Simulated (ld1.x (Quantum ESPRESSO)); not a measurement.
Logarithmic derivatives: Po (Z = 84), ultrasoft

```
Element                 : polonium
Generator               : ld1.x (Quantum ESPRESSO) 7.5
Type                    : ultrasoft
Functional              : PBE
Relativity              : fully relativistic
Frozen core             : [Xe] 4f14
Valence charge          : 16
Reference configuration : 5d10 6s2 6p4
Partial waves           : 6s (bound): rcut 1.50, rcutus 1.90 bohr; 6s channel at 0.25 Ry: rcut 1.50, rcutus 1.90 bohr; 6p (bound): rcut 1.88, rcutus 2.00 bohr; 6p channel at 0.75 Ry: rcut 1.88, rcutus 2.00 bohr; 5d (bound): rcut 1.45, rcutus 1.60 bohr; 5d channel at -1.2 Ry: rcut 1.45, rcutus 1.60 bohr
Local potential         : all-electron potential smoothed inside 1.80 bohr (lloc = -2)
Core correction         : none
Augmentation charge     : PSQ, inside the norm-conserving radii
```

Open shells are filled in proportion to 2j + 1 (rel_dist='average').

The phase is arctan(r·u′/u) with u = r·R(r), unwrapped; energies in Ry, scanned from -4 to 5 Ry. A pole is an energy at which the radial function vanishes at the test radius. The pseudo phase is shifted by a multiple of π to meet the all-electron one at the reference energy, and phase errors are pseudo minus all-electron; the curves can meet again beyond the range given. Levels narrower than the energy grid can be missing from the lists of poles.

Question: For each channel, where are the poles, and over which energies does the pseudopotential scatter like the atom?

Answer:

| channel | radius (bohr) | reference energy (Ry) | poles, all-electron | poles, pseudo | unbroken range about the reference energy with phases within 0.05 rad | phase error 1 Ry above the reference energy (rad) |
| --- | --- | --- | --- | --- | --- | --- |
| s | 2.20 | -1.24 | 1.20 | 1.20 | the whole range | -0.000 |
| p1/2 | 2.20 | -0.54 | 2.83 | 2.82 | the whole range | -0.000 |
| p3/2 | 2.20 | -0.37 | 4.00 | 1.27, 4.21 | below 1.3 | -0.000 |
| d3/2 | 2.20 | -2.58 | -2.32 | -2.32 | the whole range | +0.000 |
| d5/2 | 2.20 | -2.33 | -2.02 | -2.02 | the whole range | +0.000 |

Phases in the p3/2 channel:

| E (Ry) | all-electron | pseudo |
| --- | --- | --- |
| -4.00 | 1.309 | 1.304 |
| -3.52 | 1.284 | 1.281 |
| -3.04 | 1.253 | 1.250 |
| -2.56 | 1.212 | 1.210 |
| -2.08 | 1.154 | 1.153 |
| -1.60 | 1.067 | 1.066 |
| -1.12 | 0.921 | 0.921 |
| -0.64 | 0.646 | 0.646 |
| -0.16 | 0.104 | 0.104 |
| 0.32 | -0.588 | -0.588 |
| 0.80 | -1.015 | -1.015 |
| 1.28 | -1.230 | -4.178 |
| 1.76 | -1.350 | -4.487 |
| 2.24 | -1.426 | -4.563 |
| 2.72 | -1.480 | -4.615 |
| 3.20 | -1.520 | -4.654 |
| 3.68 | -1.552 | -4.685 |
| 4.16 | -1.580 | -4.710 |
| 4.64 | -1.604 | -4.732 |

Time and hardware: the run behind this took 4 s (wall time) on one thread (processor not recorded).
